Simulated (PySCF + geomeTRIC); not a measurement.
Species: [V(=O)(OH)3] (charge 0, multiplicity 1).

Task: Give a relaxed geometry from BP86-D3(BJ)/def2-SVP (PySCF + geomeTRIC).

Result: One answer among several that fit: the end point of this relaxation (other conformers can exist).
Z-matrix (Å, degrees):
```
V
O 1 1.5757
O 1 1.7755 2 109.37
H 3 0.9769 1 119.18 2 -0.58
O 1 1.7758 2 109.31 3 -120.02
H 5 0.9769 1 119.02 2 0.00
O 1 1.7761 2 109.30 5 -120.01
H 7 0.9770 1 118.74 2 -0.43
```
